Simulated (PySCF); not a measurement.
# Simulated absorption spectrum

Species: [Cu(NCMe)2]+, C₄H₆CuN₂ (charge +1 and singlet state).
Structure used (PBE0-D3(BJ)/def2-SVP), in Å, numbered top down from 1:
```
atom  x, y, z in Å
Cu1    0.0102   -0.0007    0.0018
N2     0.0143   -0.0064    1.8649
C3     0.0138   -0.0088    3.0190
C4     0.0125   -0.0119    4.4617
H5    -1.0231   -0.0554    4.8305
H6     0.4920    0.9054    4.8345
H7     0.5658   -0.8882    4.8308
N8     0.0045    0.0001   -1.8616
C9    -0.0031    0.0013   -3.0156
C10   -0.0122    0.0028   -4.4582
H11   -0.6328   -0.8281   -4.8254
H12    1.0144   -0.1163   -4.8353
H13   -0.4258    0.9540   -4.8249
```

Level of theory: PySCF 2.14.0, density-fitted response routines, TDDFT wB97X-D/def2-SVPD, vertical, gas phase, core orbitals frozen in the response.

Each state is given a Gaussian of 0.5 eV full width at half maximum, with ε(max) = 2.175×10⁸ f / Δν̃ (Δν̃ the width in cm⁻¹). The width is an assumption, not a result. The curve ends short of the highest state used, and states not computed would add to its high-energy end.

(E (eV), ε (L mol⁻¹ cm⁻¹)): (5.14, 10), (5.18, 19), (5.22, 35), (5.25, 55), (5.29, 94), (5.33, 157), (5.37, 252), (5.41, 392), (5.45, 587), (5.49, 848), (5.53, 1184), (5.57, 1594), (5.61, 2073), (5.65, 2601), (5.69, 3149), (5.73, 3681), (5.77, 4154), (5.81, 4525), (5.85, 4760), (5.89, 4838), (5.93, 4757), (5.97, 4532), (6.01, 4202), (6.05, 3820), (6.09, 3455), (6.13, 3184), (6.17, 3092), (6.21, 3269), (6.25, 3807), (6.29, 4795)

Question: Where are the band maxima, and which computed states make them?

Answer: 211 nm (5.89 eV), ε about 4800, made up of S1 (50%) and S2 (50%) (ε in L mol⁻¹ cm⁻¹; maxima over ε = 5, shares over 10%). At its high-energy end, 6.29 eV, the curve is still rising (ε about 4800, from S13). The states used: S1 5.89 eV (f 0.045); S2 5.89 eV (f 0.045); S3 6.19 eV (f 0.0000); S4 6.20 eV (f 0.0002); S5 6.20 eV (f 0.0002); S6 6.38 eV (f 0.0000); S7 6.38 eV (f 0.0000); S8 6.57 eV (f 0.021); S9 6.57 eV (f 0.021); S10 6.73 eV (f 0.0072); S11 6.73 eV (f 0.0000); S12 6.76 eV (f 0.0039); S13 6.77 eV (f 0.684); S14 6.89 eV (f 0.0000); S15 6.89 eV (f 0.0000).

Question: On this curve, what absorbance would a 10⁻⁴ mol/L sample give at 222 nm over a 1 cm path?

Answer: 222 nm is 5.585 eV, where ε is about 1800 L mol⁻¹ cm⁻¹, so A = ε c l ≈ 0.18 (Beer–Lambert, with the gas-phase spectrum and the assumed width).

Question: What would ε be at 5.89 eV, the highest of these maxima, with half the width (0.25 eV)?

Answer: About 9620 L mol⁻¹ cm⁻¹ against 4840, a factor of about 1.99; a lone state at its own centre would give exactly 2.

Question: Coming from long wavelengths, where does ε first pass 100 L mol⁻¹ cm⁻¹?

Answer: At about 234 nm (5.29 eV), 0.59 eV below S1.

All these states lie below the vertical ionisation energy of 13.86 eV (ΔSCF).

Cost: the TDDFT wB97X-D/def2-SVPD run behind this (13 atoms in its input) needed 2.8 min of wall time on one thread of Intel Xeon 6975P-C, with a peak memory of 1.1 GiB. The host was shared with other jobs.
